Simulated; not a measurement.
Fractional charge and spin in the 6d shell of bohrium: the spin-up occupation runs from 3 to 4 and the spin-down occupation from 0 to 1; the fullest corner is Bh, [Rn] 5f14 7s2 6d(up 4, down 1). All-electron calculation, scalar-relativistic Kohn-Sham, r2SCAN, spin-polarised, spherical densities, finite nucleus; meta-GGA in the generalised Kohn-Sham scheme; Fermi nuclear charge, rms radius of each element as measured or else 0.836 A^(1/3) + 0.57 fm. Program: a radial shooting solver on a logarithmic mesh with Libxc functionals. Energy (eV) minus the two flat planes that join the four corners (they meet along the diagonal where the two added fractions sum to one electron); zero is where a piecewise linear energy would lie.

down \ up       3    3.25     3.5    3.75       4
0           0.000  -0.923  -1.220  -0.908   0.000
0.25       -0.868  -1.130  -0.784   0.154  -0.749
0.5        -1.147  -0.765   0.206  -0.666  -0.983
0.75       -0.853   0.154  -0.685  -0.972  -0.727
1           0.000  -0.803  -1.057  -0.782   0.000

Corners above the fullest one (they belong to Bh+ and the next ion): (up 4, down 0) 7.031 eV, (up 3, down 1) 9.476 eV, (up 3, down 0) 26.174 eV. With half an added electron in each spin the energy lies 0.206 eV from the planes, and with half an added electron in spin up alone -1.220 eV. The planes are only a guide here: the flat-plane condition holds for ground states with one frontier orbital, while this shell is degenerate and averaged over m.

Run times: 25 timed runs behind this took 0.45 to 6.9 s of wall time each (median 0.5 s), on one thread (processor not recorded).
